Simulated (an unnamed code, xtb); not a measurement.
**Redistribution: C2H8OSi + SiH(CH3)(OH)(SiH3) → C2H10Si2 + SiH(CH3)(OH)2**

Species: C2H8OSi `CC[SiH2]O`, singlet; SiH(CH3)(OH)(SiH3), singlet; C2H10Si2 `CC[SiH2][SiH3]`, singlet; SiH(CH3)(OH)2, singlet. The partners trade OH for SiH3; both sit on Si, so the bond types are kept.

Shapes, held fixed at every level: PBE0-D4/def2-TZVP. Flexible molecules stand in one conformer, not always the lowest. Programs: unnamed code, xtb 6.7.1. The zero-point and thermal change to 298 K, harmonic and unscaled (PBE0-D4/def2-TZVP), is +0.7 kJ/mol.

Question: Estimate ΔH(298 K) of this reaction.

Answer: The highest level, CCSD(T)/CBS estimate, gives ΔH(298 K) = -34.6 kJ/mol; the levels span -37.8 to +26.7. They disagree on the sign: 1 of 9 are positive. GFN1-xTB strays far from the other rows. The column of differences is taken from that level and isn't an error. No measured value is set beside it here. The CBS estimate extrapolates MP2 from def2-TZVPP and def2-QZVPP and adds CCSD(T) − MP2 in the triple-zeta set, cores frozen. Core time is wall time times threads, on shared x86 and Arm servers, and rough.

```json
{"level": "GFN1-xTB", "kind": "semi-empirical", "ΔH(298 K) (kJ/mol)": "+26.7", "less CCSD(T)/CBS estimate": "+61.3", "core time (sum over the molecules)": "–"}
{"level": "HF/def2-SVP", "kind": "Hartree–Fock", "ΔH(298 K) (kJ/mol)": "-33.3", "less CCSD(T)/CBS estimate": "+1.3", "core time (sum over the molecules)": "–"}
{"level": "PBE-D4/def2-TZVPP", "kind": "GGA", "ΔH(298 K) (kJ/mol)": "-34.7", "less CCSD(T)/CBS estimate": "-0.1", "core time (sum over the molecules)": "41 s"}
{"level": "PBE0-D4/def2-TZVPP", "kind": "global hybrid", "ΔH(298 K) (kJ/mol)": "-35.2", "less CCSD(T)/CBS estimate": "-0.6", "core time (sum over the molecules)": "50 s"}
{"level": "r2SCAN0-D4/def2-TZVPP", "kind": "global hybrid", "ΔH(298 K) (kJ/mol)": "-36.3", "less CCSD(T)/CBS estimate": "-1.7", "core time (sum over the molecules)": "77 s"}
{"level": "wB97M-V/def2-TZVPP", "kind": "range-separated hybrid", "ΔH(298 K) (kJ/mol)": "-34.7", "less CCSD(T)/CBS estimate": "-0.1", "core time (sum over the molecules)": "3.1 min"}
{"level": "wB97X-V/def2-TZVPP", "kind": "range-separated hybrid", "ΔH(298 K) (kJ/mol)": "-33.3", "less CCSD(T)/CBS estimate": "+1.3", "core time (sum over the molecules)": "2.1 min"}
{"level": "CCSD/def2-SVP", "kind": "coupled cluster or CI", "ΔH(298 K) (kJ/mol)": "-37.8", "less CCSD(T)/CBS estimate": "-3.2", "core time (sum over the molecules)": "–"}
{"level": "CCSD(T)/CBS estimate", "kind": "coupled cluster or CI", "ΔH(298 K) (kJ/mol)": "-34.6", "less CCSD(T)/CBS estimate": "0.0", "core time (sum over the molecules)": "41 min"}
```

Run times on various Arm Neoverse and Intel Xeon processors (where recorded): PBE-D4/def2-TZVPP single point in the unnamed code (4 runs, 10 to 14 atoms), 1.2 to 3 s each on 2 to 4 threads; CCSD(T)/def2-SVP single point in the unnamed code (4 runs, 10 to 14 atoms), 1.6 to 4.4 s each on 2 to 4 threads; r2SCAN0-D4/def2-TZVPP single point in the unnamed code (4 runs, 10 to 14 atoms), 1.8 to 5.5 s each on 2 to 4 threads; wB97M-V/def2-TZVPP single point in the unnamed code (4 runs, 10 to 14 atoms), 4.1 to 13 s each on 2 to 4 threads; PBE0-D4/def2-TZVP vibrational analysis in the unnamed code (4 runs, 10 to 14 atoms), 65 s to 3.1 min each on 2 to 4 threads. This isn't a like-for-like benchmark. Some hosts were shared, and the unnamed code was a development build.
